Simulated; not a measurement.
Born–Oppenheimer molecular dynamics of CH5BO2Si (10 atoms, charge 0, multiplicity 1). It goes on from the last frame of an earlier run, with new velocities.

Theory: RKS BLYP/STO-3G.

* ensemble: NVE (velocity Verlet)
* time step: 1 fs
* steps asked: 400
* starting velocities drawn for: 400 K
* masses: H 2.014 u
* seed: 701516

Frames 20 fs apart, positions in Å.

Velocities at 70 fs (Å/ps):

```
O -6.80 2.10 -0.34
C 0.77 6.54 -0.59
B 4.36 -4.54 2.74
O -6.27 -1.78 -0.21
Si 1.00 -2.78 -0.76
H 8.67 -5.47 4.28
H 22.38 -6.68 -1.12
H 31.13 20.91 -20.83
H 5.07 15.93 8.08
H -5.47 -3.15 13.37
```

```xyz
10
Properties=species:S:1:pos:R:3 time_fs=70 energy_less_start_eV=-0.052 T=450
O -2.453 1.490 1.081
C -1.406 1.849 0.391
B -0.017 0.698 0.215
O -0.188 -0.212 -0.723
Si 0.794 -1.619 -0.648
H -1.425 2.756 -0.218
H 0.763 0.671 1.111
H 2.228 -1.468 -0.995
H -0.035 -2.569 -1.484
H 0.476 -2.078 0.733
10
Properties=species:S:1:pos:R:3 time_fs=90 energy_less_start_eV=-0.328 T=714
O -2.456 1.575 1.012
C -1.331 1.750 0.418
B -0.181 0.729 0.283
O -0.267 -0.175 -0.680
Si 0.790 -1.671 -0.643
H -1.181 2.762 -0.066
H 0.829 0.820 0.909
H 2.157 -1.198 -1.161
H 0.333 -2.606 -1.666
H 1.022 -2.277 0.741
10
Properties=species:S:1:pos:R:3 time_fs=110 energy_less_start_eV=-0.364 T=753
O -2.475 1.645 0.974
C -1.337 1.830 0.391
B -0.175 0.681 0.278
O -0.337 -0.398 -0.572
Si 0.835 -1.633 -0.698
H -0.989 2.996 0.204
H 0.702 0.841 1.109
H 2.144 -0.915 -1.224
H 0.281 -2.607 -1.556
H 1.102 -2.341 0.626
10
Properties=species:S:1:pos:R:3 time_fs=130 energy_less_start_eV=-0.266 T=657
O -2.508 1.703 0.881
C -1.292 1.903 0.473
B -0.224 0.659 0.332
O -0.492 -0.516 -0.438
Si 0.912 -1.624 -0.738
H -0.869 2.993 0.190
H 0.798 0.724 0.938
H 2.195 -1.005 -1.427
H 0.338 -2.495 -1.707
H 1.195 -2.207 0.629
10
Properties=species:S:1:pos:R:3 time_fs=150 energy_less_start_eV=-0.280 T=670
O -2.525 1.819 0.784
C -1.268 1.697 0.502
B -0.204 0.611 0.376
O -0.462 -0.511 -0.350
Si 0.857 -1.576 -0.746
H -0.787 2.652 0.329
H 0.934 0.845 0.665
H 1.958 -0.664 -1.320
H 0.483 -2.671 -1.655
H 1.488 -2.304 0.367
10
Properties=species:S:1:pos:R:3 time_fs=170 energy_less_start_eV=-0.371 T=755
O -2.560 1.822 0.699
C -1.259 1.796 0.564
B -0.141 0.539 0.379
O -0.481 -0.640 -0.251
Si 0.899 -1.564 -0.778
H -0.787 2.816 0.428
H 0.974 0.891 0.744
H 1.756 -0.633 -1.522
H 0.186 -2.466 -1.779
H 1.388 -2.121 0.466
10
Properties=species:S:1:pos:R:3 time_fs=190 energy_less_start_eV=0.081 T=324
O -2.523 1.725 0.623
C -1.238 1.863 0.554
B -0.256 0.626 0.419
O -0.527 -0.583 -0.120
Si 0.894 -1.553 -0.827
H -0.616 2.931 0.719
H 0.838 0.799 0.772
H 1.952 -0.984 -1.552
H 0.320 -2.703 -1.669
H 1.643 -2.275 0.150
10
Properties=species:S:1:pos:R:3 time_fs=210 energy_less_start_eV=-0.168 T=562
O -2.554 1.714 0.540
C -1.255 1.746 0.627
B -0.037 0.613 0.399
O -0.385 -0.522 -0.192
Si 0.829 -1.579 -0.786
H -0.890 2.848 0.869
H 1.016 0.955 0.768
H 1.409 -0.609 -1.554
H 0.033 -2.513 -1.654
H 1.524 -2.154 0.331
10
Properties=species:S:1:pos:R:3 time_fs=230 energy_less_start_eV=-0.489 T=872
O -2.495 1.579 0.446
C -1.234 1.767 0.740
B -0.080 0.730 0.454
O -0.396 -0.399 -0.184
Si 0.777 -1.579 -0.811
H -0.916 2.732 1.080
H 1.047 1.106 0.640
H 1.775 -1.173 -1.690
H 0.070 -2.658 -1.449
H 1.574 -2.154 0.245
10
Properties=species:S:1:pos:R:3 time_fs=250 energy_less_start_eV=-0.350 T=736
O -2.437 1.450 0.375
C -1.269 1.833 0.819
B -0.022 0.844 0.405
O -0.390 -0.338 -0.225
Si 0.779 -1.623 -0.816
H -1.142 2.767 1.532
H 1.155 1.050 0.694
H 1.662 -1.231 -1.878
H -0.145 -2.550 -1.214
H 1.367 -2.041 0.441
10
Properties=species:S:1:pos:R:3 time_fs=270 energy_less_start_eV=-0.107 T=505
O -2.455 1.435 0.350
C -1.248 1.619 0.790
B 0.102 0.855 0.374
O -0.241 -0.247 -0.359
Si 0.645 -1.583 -0.706
H -1.144 2.483 1.662
H 1.159 1.248 0.717
H 1.464 -1.039 -1.804
H -0.130 -2.570 -1.209
H 1.600 -2.054 0.273
10
Properties=species:S:1:pos:R:3 time_fs=290 energy_less_start_eV=-0.412 T=794
O -2.422 1.408 0.324
C -1.264 1.645 0.873
B 0.036 0.958 0.382
O -0.270 -0.154 -0.381
Si 0.700 -1.623 -0.750
H -1.212 2.261 1.796
H 1.161 1.150 0.704
H 1.563 -1.446 -1.979
H -0.338 -2.561 -0.863
H 1.428 -2.009 0.438
```

Of the whole run (400 fs, mean temperature of the second half 660 K): The conserved energy stayed within 0.71 meV per atom of its start (net change -0.46 meV per atom), so the integration is sound. The kinetic energy rose, since the run started high on the potential surface and went downhill. A run of 0.4 ps of so small a system gives no equilibrium averages. Limits of this set-up: minimal basis.

Run time: 7.4 min on 1 thread of Arm Neoverse V2 (shared host), peak memory 0.078 GiB.
